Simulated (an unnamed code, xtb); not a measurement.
Molecule: B$_{2}$H$_{6}$, charge 0, multiplicity 1. Diborane, D$_{2h}$, with two bridging hydrogens (H3 and H6).

Atoms: B1, B2, H3, H4, H5, H6, H7, H8. Bonds: B1-B2, B1-H3, B1-H4, B1-H5, B1-H6, B2-H3, B2-H6, B2-H7, B2-H8.

Optimised bond lengths (Å) and angles (degrees) at several levels: GFN-FF with xtb; GFN1-xTB with xtb; HF/def2-TZVP with the unnamed code; SVWN5/def2-TZVP with the unnamed code; PBE/def2-TZVP with the unnamed code; r2SCAN/def2-TZVP with the unnamed code; PBE0/def2-TZVP with the unnamed code.

| coordinate | GFN-FF | GFN1-xTB | HF/def2-TZVP | SVWN5/def2-TZVP | PBE/def2-TZVP | r2SCAN/def2-TZVP | PBE0/def2-TZVP |
|---|---|---|---|---|---|---|---|
| B1-B2 | 1.714 | 1.809 | 1.778 | 1.728 | 1.756 | ? | 1.747 |
| B1-H3 | 1.332 | 1.327 | 1.319 | 1.313 | 1.320 | ? | 1.315 |
| B1-H4 | 1.180 | 1.181 | 1.185 | 1.199 | 1.197 | ? | 1.191 |
| B2-B1-H3 | 50.0 | 47.0 | 47.6 | 48.8 | 48.3 | ? | 48.3 |
| B2-B1-H4 | 123.1 | 119.5 | 119.0 | 119.4 | 119.2 | ? | 119.1 |
| H3-B1-H4 | 110.6 | 109.6 | 109.1 | 108.8 | 108.9 | ? | 108.9 |
| H3-B1-H6 | 99.9 | 94.0 | 95.3 | 97.7 | 96.7 | ? | 96.7 |
| H4-B1-H5 | 113.7 | 121.0 | 122.0 | 121.3 | 121.7 | ? | 121.7 |

Question: Some entries are withheld; supply them.

Answer: 
- B1-B2, r2SCAN/def2-TZVP: 1.755
- B1-H3, r2SCAN/def2-TZVP: 1.314
- B1-H4, r2SCAN/def2-TZVP: 1.190
- B2-B1-H3, r2SCAN/def2-TZVP: 48.1
- B2-B1-H4, r2SCAN/def2-TZVP: 119.0
- H3-B1-H4, r2SCAN/def2-TZVP: 108.9
- H3-B1-H6, r2SCAN/def2-TZVP: 96.2
- H4-B1-H5, r2SCAN/def2-TZVP: 121.9
